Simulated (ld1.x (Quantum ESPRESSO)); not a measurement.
# Transferability test, ultrasoft potential for Pb (Z = 82)

ld1.x (Quantum ESPRESSO) 7.5 input, shortened:

```
&input
   title='Pb', zed=82., rel=1, dft='PBESOL', iswitch=3,
   config='[Xe] 4f14 5d10 6s2 6p2 6d-2'
 /
 &inputp
   pseudotype=3, tm=.true., lloc=-1, rcloc=1.60,
   nlcc=.true., new_core_ps=.true., rcore=1.50
 /
6
6S  1  0   2.00   0.00  1.55  2.10  0.0
6S  1  0   0.00   0.30  1.55  2.10  0.0
6P  2  1   2.00   0.00  2.10  2.50  0.0
6P  2  1   0.00   5.05  2.10  2.50  0.0
6D  3  2  -2.00   0.35  1.70  2.05  0.0
6D  3  2  -2.00   2.65  1.70  2.05  0.0
 &test
   configts(1)='6s2 6p2'
 /
```

Energies are relative to the spin-unpolarised reference configuration 6s2 6p2; without spin polarisation the order of configurations can differ from experiment. Not all tests gave a result: test run stopped at test 7 of 7 (negative rho).

Its overlap operator is not positive definite in a basis up to 400 Ry (lowest eigenvalue d -0.78), so the file is unfit for use: the generalised eigenproblem breaks down once the basis is large enough, and its test numbers describe a broken file.

```json
{"valence configuration": "6s2 6p1", "charge": "+1", "ΔE all-electron (eV)": "6.598", "error AE − PS (meV)": "-12"}
{"valence configuration": "6s2 6p0", "charge": "+2", "ΔE all-electron (eV)": "20.045", "error AE − PS (meV)": "-130"}
{"valence configuration": "6s1 6p0", "charge": "+3", "ΔE all-electron (eV)": "52.524", "error AE − PS (meV)": "-662"}
{"valence configuration": "6s1 6p3", "charge": "0", "ΔE all-electron (eV)": "8.771", "error AE − PS (meV)": "-40"}
{"valence configuration": "6s2 6p1.5", "charge": "+0.5", "ΔE all-electron (eV)": "2.503", "error AE − PS (meV)": "-1.9"}
{"valence configuration": "6s2 6p2.3", "charge": "-0.3", "ΔE all-electron (eV)": "-0.804", "error AE − PS (meV)": "+0.5"}
```

Levels in the configuration 6s2 6p0:

```tsv
level	all-electron (eV)	pseudo (eV)
6s	-27.522	-27.798
```

These tests converged, but a pseudo level misses the all-electron one widely, so the file describes the atom poorly there or has found another state: 6s1 6p0: empty 6p by 3.9 eV.

A Bessel basis up to 400 Ry misses an occupied level by 0.27 Ry, so cutoffs were not judged. Note: ghost state, extra bound levels that the all-electron valence spectrum of the same l lacks: s at -88.8 eV (d not tested) (other channels not judged).

Run time: the run behind this took 2.2 s on one thread (processor not recorded).
